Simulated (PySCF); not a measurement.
A GIAO shielding run with PySCF 2.14.0 with density-fitted response routines (density fitting, non-relativistic, gas phase) on `C([Si]1(C#CC)[SiH2]C[SiH2]1)#N`, C5H9NSi3:

```
$ OMP_NUM_THREADS=1 python probes_run.py task.json out

{"job": {"kind": "nmr", "xc": "PBE0", "basis": "pcSseg-1"}, "charge": 0, "multiplicity": 1}
C      3.963091    -0.021937    -1.039568
C      2.637308    -0.016348    -0.466119
C      1.534304    -0.013983     0.023294
Si    -0.172353    -0.006026     0.726933
C      0.211109    -0.028157     2.558393
N      0.403509    -0.041157     3.689377
Si    -1.822126    -1.523924     0.012244
C     -2.898736     0.029108    -0.403262
Si    -1.797246     1.554119     0.048205
H      4.069064    -0.860235    -1.728468
H      4.137878     0.907097    -1.582172
H      4.708286    -0.115099    -0.249750
H     -2.477148    -2.414106     0.975643
H     -1.537332    -2.324526    -1.184505
H     -3.201708     0.042723    -1.450235
H     -3.832225     0.031373     0.160097
H     -2.437362     2.434758     1.030326
H     -1.497073     2.372637    -1.132092
```

Hardware: 1 thread of an Arm Neoverse V2, shared host. The job also computes population analyses, field gradients, ring-centre shieldings.

Task: How large is the calculation?

Result: 88 electrons, 219 basis functions and 1200 auxiliary functions.

Task: How long does it take, and how much memory does it need?

Result: 56 s of wall time, with 15 SCF cycles and 5 response iterations; peak memory 1.1 GiB. Times on a shared host scatter by some tens of per cent.
